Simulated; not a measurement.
`Cl[SiH]1CN1` + PH₃ → `P[SiH]1CN1` + HCl at 500 K and 1 bar (ligand exchange at the Si–Cl bond).

Computed with an electronic-structure code on PBE0-D4/def2-TZVP structures; ΔE is electronic, products minus reactants. CCSD(T)/CBS adds triple-zeta CCSD(T) − MP2 to the extrapolated MP2 energy (def2 sets, frozen cores). This one scheme is used for every species. Each species was taken in one conformer, which may not be the lowest.

```tsv
species	CCSD(T)/CBS energy (Eh)	H − E (kJ/mol)	S (J/(mol·K))
`Cl[SiH]1CN1`	-844.03308	173.6	351.8
PH₃	-342.72256	81.5	231.4
`P[SiH]1CN1`	-726.34548	223.4	384.2
HCl	-460.38127	32.5	201.9
```

H − E and S are ideal-gas, rigid-rotor, harmonic terms from PBE0-D4/def2-TZVP, for one conformer and one mirror image of each species. 1 Eh = 2625.50 kJ/mol, R = 8.31446 J/(mol·K).

Task: By hand: ΔE, ΔH, ΔS and ΔG.

Result: ΔE = (-726.34548) + (-460.38127) − (-844.03308) − (-342.72256) = 0.02889 Eh = 75.9 kJ/mol. Δ(H − E) = 223.4 + 32.5 − 173.6 − 81.5 = 0.8, so ΔH = 76.7 kJ/mol. ΔS = 384.2 + 201.9 − 351.8 − 231.4 = 2.9 J/(mol·K). ΔG = 76.7 − 500 × (2.9)/1000 = 75.2 kJ/mol.

Task: By hand: the equilibrium constant, and the temperature at which ΔG would vanish if ΔH and ΔS stayed fixed.

Result: log₁₀ K = −ΔG/(RT ln 10) = -7.9. ΔG = 0 at ΔH/ΔS = 26448 K, far beyond where these terms or the molecules hold.

The number of gas molecules stays the same, so ΔS is small and ΔH decides. A doubt of 5 kJ/mol in ΔE shifts log₁₀ K by 0.5 here. Other conformers and mirror images would add mixing entropy, several J/(mol·K) or more a flexible species. These are equilibria of isolated gas molecules and say nothing of rates. Largest T1 diagnostic: 0.014 (customary marks: 0.02 for closed shells, 0.045 for open ones).

Wall-clock times of runs on species here (2 to 10 atoms): PBE0-D4/def2-TZVP relaxation (4 runs), 0.65 to 45 s each; PBE0-D4/def2-TZVP vibrational analysis (4 runs), 1.5 s to 3.3 min each. They ran on 2 threads of Arm Neoverse V1 or Intel Xeon Platinum 8259CL (where recorded). Some hosts were shared with other jobs. The program was a development build.
